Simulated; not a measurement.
Total energies of Cu(pzH)F (C3H4CuFN2) from the program at PBE0-D4/def2-TZVPD, gas phase (1 Eh = 27.2114 eV = 2625.5 kJ/mol). The reference geometry is relaxed at PBE-D4/def2-SVP.

```xyz
11

Cu    1.5294   -1.5977    1.1903
N     0.4457   -0.4055    0.2782
C     0.7185    0.4009   -0.7711
C    -0.4251    1.1426   -1.1387
C    -1.4199    0.7423   -0.2489
N    -0.8555   -0.1802    0.5762
H     1.7243    0.4031   -1.2049
H    -0.5162    1.8748   -1.9466
H    -2.4686    1.0383   -0.1413
H    -1.2801   -0.6923    1.3507
F     2.5475   -2.7261    2.0563
```

```
                 state                     geometry  energy (Eh)
      charge 0 singlet                    reference  -1966.17203
     charge -1 doublet                    reference  -1966.15641
     charge -1 doublet  relaxed at PBE-D4/def2-SVPD  -1966.16357
free Cu atom (doublet)                            –  -1640.24421
 free N atom (quartet)                            –    -54.54388
 free C atom (triplet)                            –    -37.80543
 free H atom (doublet)                            –     -0.50104
 free F atom (doublet)                            –    -99.67703
```

(1) Work out the vertical electron affinity, to the doublet.

(2) How much does the charge -1 doublet relax, and what is the adiabatic electron affinity?

(3) What is the binding energy per atom against free atoms?

(1) E(charge 0 singlet) − E(charge -1 doublet) = -1966.17203 − (-1966.15641) = -0.01562 Eh = -0.43 eV; negative, so the extra electron isn't bound.

(2) Relaxation: -1966.15641 − (-1966.16357) = 0.00716 Eh = 0.19 eV. Adiabatic electron affinity: -0.00846 Eh = -0.23 eV, without zero-point energy. 

(3) Atoms: 1 × (-1640.24421) + 2 × (-54.54388) + 3 × (-37.80543) + 4 × (-0.50104) + 1 × (-99.67703) = -1964.42945 Eh. Binding: -1964.42945 − (-1966.17203) = 1.74258 Eh = 47.42 eV, or 4.31 eV for each of 11 atoms (no zero-point energy, no counterpoise term).

At PBE0-D4/def2-TZVPD the highest occupied level of the charge -1 doublet lies above zero (up to 1.58 eV). By energy differences it is unbound by 0.43 eV (vertical, against the charge 0 singlet, at PBE0-D4/def2-TZVPD) and held by the finite basis. At PBE0-D4/def2-TZVPD the highest occupied level of the relaxed charge -1 doublet lies above zero (up to 1.20 eV). By energy differences it is unbound by 0.23 eV (each at its own geometry, against the charge 0 singlet, at PBE0-D4/def2-TZVPD) and held by the finite basis.

Run times: 3 timed runs behind this (PBE0-D4/def2-TZVPD single point; inputs of 11 atoms) took 12 s to 4.8 min of wall time each, on 4 threads of Intel Xeon at 2.7 GHz. Launch command: `dft run in.yaml --threads 4 --pin off --events-out ev --progress --plain --max-ram 4787MiB`. The hosts were shared, so the times are rough. The program was a development build.
